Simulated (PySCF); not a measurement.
19F chemical shifts

[PySCF 2.14: shielding tensors at PBE0/pcSseg-1 (GIAO); GFN2-xTB geometry; single conformer; no solvent model; averaged over atoms made equivalent by symmetry, fast rotation or ring inversion; no relativistic terms]

Shieldings were converted by a linear fit to measured shifts: 19F: δ = 146.13 − 0.903σ +14.6 on sp3 carbon (rms 6.0 ppm, 223 shifts, 7.0 ppm with the 5 outliers that the fit left out vs CFCl3, solution or neat liquid). A few per cent of atoms miss by over 2 rms, more outside the fitted compound classes.

(1) Give the 19F shifts of `NCC#CC[Si@@H]1C[C@H]1F`, `FC[C@@H]1CC[SiH2]1`, `C[C@@H]1C[SiH2][C@@H]1F`.

(2) Match the shifts -87.9, -217.1, -273.9 ppm to `C=CCC[Si](C)(C)CF`, `CC[C@@H]1CC[SiH2][C@@H](F)C1`, `CC(=O)c1pcoc1F`.

## Answers

(1) 
```
               compound                environment  δ (ppm)
 NCC#CC[Si@@H]1C[C@H]1F  fluorine on an sp3 carbon   -224.0
     FC[C@@H]1CC[SiH2]1  fluorine on an sp3 carbon   -217.5
C[C@@H]1C[SiH2][C@@H]1F  fluorine on an sp3 carbon   -209.7
```

(2) -87.9: CC(=O)c1pcoc1F (aryl fluorine); -217.1: CC[C@@H]1CC[SiH2][C@@H](F)C1 (fluorine on an sp3 carbon); -273.9: C=CCC[Si](C)(C)CF (fluorine on an sp3 carbon).

Cost: 6 timed runs behind this (PBE0/pcSseg-1 NMR shielding; inputs of 13 to 24 atoms) needed 16 to 99 s of wall time each (median 57 s), on one thread of various Arm Neoverse and Intel Xeon processors (where recorded). Some hosts were shared with other jobs, which can slow a run.
